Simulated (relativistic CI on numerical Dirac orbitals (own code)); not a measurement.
# One change at a time: Rf CI

Base calculation: Dirac-Coulomb-Breit CI, KLI orbitals optimised for each configuration, model QED (radiative potential, 1s self-energy scaled to tabulated hydrogen-like ionisation energies), unscaled Slater integrals.

Configurations in the expansion (outside the closed core 1s2): 2s2, 2s 2p, 2p2, 2p 3s, 2p 3p, 2s 3s, 2s 3p, 2s 3d, 2s 4s, 2s 4p, 2s 4d, 2s 4f, 2s 5s, 2s 5p, 3s2, 2s 5d, 2s 5f, 2s 5g, 3s 3p, 3p2. Levels of other configurations are missing.

Variants: (1) one mean potential for all configurations. Shifts of the energy above 2s2 1S_0, in eV, for the lowest level and the first level of each name with at least 55 % of one term (blank where a level changes its place among those of its configuration and J or its character, or is not in the variant):

```tsv
Level	Base	Δ(1)
2s2 1S_0	0.0	0.0
2s 2p 3P°_0	315.1	+0.2
2s 2p 3P°_1	356.1	+0.2
2p2 3P_0	865.5	+1.5
2s 2p 3P°_2	8008.1	+0.2
2s 2p 1P°_1	8157.2	+0.2
2p2 3P_1	8474.9	+1.1
2p2 1D_2	8487.2	+1.0
2p2 3P_2	16207.4	+0.7
2p2 1S_0	16318.6	+0.7
2s 3s 3S_1	25621.3	-1.1
2s 3s 1S_0	25689.7	-0.6
2s 3p 3P°_1	25755.4	-0.7
2s 3p 3P°_0	25762.1	-0.7
2p 3s 3P°_0	25995.9	-0.5
2p 3s 3P°_1	25998.9	-0.5
2p 3p 3D_1	26065.3	-0.5
2p 3p 3P_0	26177.9	+0.6
2s 3p 3P°_2	28046.3	-0.8
2s 3p 1P°_1	28058.7	-0.8
2s 3d 3D_1	28092.3	-1.4
2s 3d 3D_2	28095.0	-1.4
```

At this charge energies of transitions that change n are usually good to better than 1 %, and those within a shell (Δn = 0) to a few per cent.

Ionisation energy from the two ground configurations alone: base 44278.8 eV. The NIST ASD value (theoretical) is 44300 eV.

LS names give the leading component of a level, which can be under half, so a name can repeat, a term be missing and a line seem to break the LS rules.

Time and hardware: of two timed runs behind this, the shorter took 1 s of wall time and the longer 1.2 s, on one thread (processor not recorded).
